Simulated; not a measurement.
A set of 12 reactions (substitution), with CCSD(T)/CBS values in kJ/mol:

| reaction | ΔE |
| --- | --- |
| `N[CH2][SnH3]` + `NBF` → `FBN[CH2][SnH3]` + NH₃ | -11.1 |
| `CC(C)[O][Sn][F]` + `[OH][InH][F]` → `CC(C)[O][InH][F]` + `[OH][Sn][F]` | 9.4 |
| `C/C(Cl)=[CH]\[AlH2]` + `N=C=C=O` → `CN=C=C=O` + `[AlH2]/[CH]=C/Cl` | 29.6 |
| `CCO[Si](O)(O)O` + `COC(=O)O` → `CCOC(=O)OC` + `O[Si](O)(O)O` | -13.0 |
| `C/C(Cl)=C\O` + H–F → `C/C(Cl)=C/F` + H₂O | 12.4 |
| `F[CH2][InH][I]` + `CBN` → `CBNCF` + `[InH2][I]` | 4.4 |
| `CC1=C[SiH2]1` + `OB(S)Cl` → `CSB(O)Cl` + `C1=C[SiH2]1` | 24.5 |
| `CB(Cl)CBr` + H–F → `FCBr` + `CBCl` | 108.2 |
| `C[Si]1(Cl)[SiH2][SiH2]1` + `O[Si]1(Cl)CO1` → `CO[Si]1(Cl)CO1` + `Cl[SiH]1[SiH2][SiH2]1` | 105.4 |
| `CNC([SiH3])S` + H–F → `FC([SiH3])S` + CH₃NH₂ | 36.2 |
| `CCO[Si](O)(O)O` + `OB(O)S` → `COB(O)S` + `CO[Si](O)(O)O` | 68.1 |
| `C#CCOCC` + `[NH2][GaH2]` → `C[NH][GaH2]` + `C#CCOC` | 58.4 |

Calculated with an electronic-structure code (gas phase, PBE0-D4/def2-TZVP geometries, no zero-point term in ΔE). CCSD(T)/CBS adds triple-zeta CCSD(T) − MP2 to the extrapolated MP2 energy (def2 sets, frozen cores). This one scheme is used for every species. Double bonds are as drawn, so ΔE can hold a change between cis and trans. Functionals use def2-TZVPP. B3LYP here is the variant with VWN-RPA as its local correlation; programs differ in this. Elements past krypton have def2 core potentials. For Br, Ga, I, In, Sn outer-core shells are correlated without core-valence functions, which leaves a few kJ/mol of doubt a bond. Scalar relativity is left out up to krypton. One conformer a species, not always the lowest.

(1) Give the mean, mean absolute and largest difference (level minus CCSD(T)/CBS, kJ/mol) for: PBE-D4, r2SCAN-D4, B3LYP-D4, ωB97X-V, ωB97M-V, B2PLYP, r2SCAN, PBE0, B3LYP, HF/def2-TZVPP, SCS-MP2/def2-TZVPP, CCSD/def2-TZVPP, MP2/def2-QZVPP, CCSD/CBS(def2). (An estimate is asked.)

The largest T1 diagnostic in the set is 0.019, for `N=C=C=O` (customary mark 0.02).

CCSD(T)/CBS is a level of theory with its own doubt, and the functionals carry their triple-zeta basis error, so these figures describe this set and don't rank the functionals.

Results:

(1) Computed: 
| level | mean | mean absolute | largest |
| --- | --- | --- | --- |
| PBE-D4 | -3.1 | 4.8 | -15.8 |
| r2SCAN-D4 | -3.6 | 4.6 | -16.9 |
| B3LYP-D4 | -4.3 | 6.7 | -17.8 |
| ωB97X-V | -4.5 | 6.3 | -20.0 |
| ωB97M-V | -2.5 | 4.3 | -13.8 |
| B2PLYP | -4.4 | 6.1 | -18.6 |
| r2SCAN | -4.3 | 5.3 | -19.7 |
| PBE0 | -3.7 | 5.6 | -18.0 |
| B3LYP | -7.9 | 10.1 | -31.7 |
| HF/def2-TZVPP | -9.6 | 13.0 | -35.1 |
| SCS-MP2/def2-TZVPP | -1.0 | 2.4 | -5.4 |
| CCSD/def2-TZVPP | -1.8 | 3.3 | -7.7 |
| MP2/def2-QZVPP | 3.4 | 3.7 | 10.8 |
| CCSD/CBS(def2) | -0.8 | 1.4 | -3.4 |

Wall-clock times of runs on species here (2 to 15 atoms): PBE-D4/def2-TZVPP single point (45 runs), 0.2 to 7 s each on 2 to 4 threads, plus one NVIDIA H100 GPU for 4 of the runs; wB97X-V/def2-TZVPP single point (45 runs), 0.4 to 17 s each on 2 to 4 threads, plus one NVIDIA H100 GPU for 4 of the runs; MP2/def2-QZVPP single point (34 runs), 4.3 to 55 s each on 2 to 4 threads, plus one NVIDIA H100 GPU for 4 of the runs; PBE0-D4/def2-TZVP vibrational analysis (32 runs), 0.8 s to 4.1 min each on 2 to 4 threads. They ran on various AMD EPYC, Arm Neoverse and Intel Xeon processors (where recorded). Some hosts and some GPUs were shared, so the times are rough. The program was a development build.
